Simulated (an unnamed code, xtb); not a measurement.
**Two structures of C2HAlO**

Structure X is `C#C[O][Al]`, a singlet and structure Y is a singlet given by its coordinates. Both are isolated molecules in the gas phase, relaxed with PBE0-D3(BJ)/pcseg-1.

X (Å):

```xyz
5

C     0.0000    0.0000   -1.3706
C     0.0000    0.0000   -0.1629
Al    0.0000    0.0000    2.8590
O     0.0000    0.0000    1.1131
H     0.0000    0.0000   -2.4387
```

Y (Å):

```yaml
atoms:
  - { symbol: C, position_ang: [0.0000, 0.0000, -1.5394] }
  - { symbol: C, position_ang: [0.0000, 0.0000, -0.2564] }
  - { symbol: Al, position_ang: [0.0000, 0.0000, 1.4740] }
  - { symbol: O, position_ang: [0.0000, 0.0000, -2.7129] }
  - { symbol: H, position_ang: [0.0000, 0.0000, 3.0347] }
```

Close contacts (Å): C1–C2 1.28, C1–O4 1.17, C2–Al3 1.73, Al3–H5 1.56.

Problem. Estimate which is lower in electronic energy at CCSD(T)/def2-TZVPP, and by roughly how much.

Solution. The CCSD(T)/def2-TZVPP calculation puts structure X lower, by 92.2 kJ/mol.

The same difference at several levels:

```
              level             geometry  E(Y) − E(X) (kJ/mol)  departure from the last row (kJ/mol)  job, with rough time for the two
PBE0-D3(BJ)/pcseg-1  PBE0-D3(BJ)/pcseg-1                   +61.0                                 −31.2                optimisation, 25 s
      HF/def2-TZVPP  PBE0-D3(BJ)/pcseg-1                  +114.3                                 +22.1           part of the CCSD(T) run
     MP2/def2-TZVPP  PBE0-D3(BJ)/pcseg-1                   +74.8                                 −17.4           part of the CCSD(T) run
 CCSD(T)/def2-TZVPP  PBE0-D3(BJ)/pcseg-1                   +92.2                                                      single point, 16 s
```

The levels shown agree on the order. The largest departure from CCSD(T)/def2-TZVPP is that of PBE0-D3(BJ)/pcseg-1, 31.2 kJ/mol. Levels run at GFN2-xTB geometries aren't shown.

With harmonic frequencies from PBE0-D3(BJ)/pcseg-1 (ideal gas, rigid rotor, one conformer each, 200 K, 1 atm): the zero-point term adds −6.2 kJ/mol; ΔH is +85.5 and ΔG +86.9 kJ/mol.

The T1 diagnostic of structure Y is large, so the coupled-cluster value is less sure. The correlated steps freeze 8 core orbitals. Codes used: unnamed code; the last row on 1 thread of Arm Neoverse V1 on a shared host.
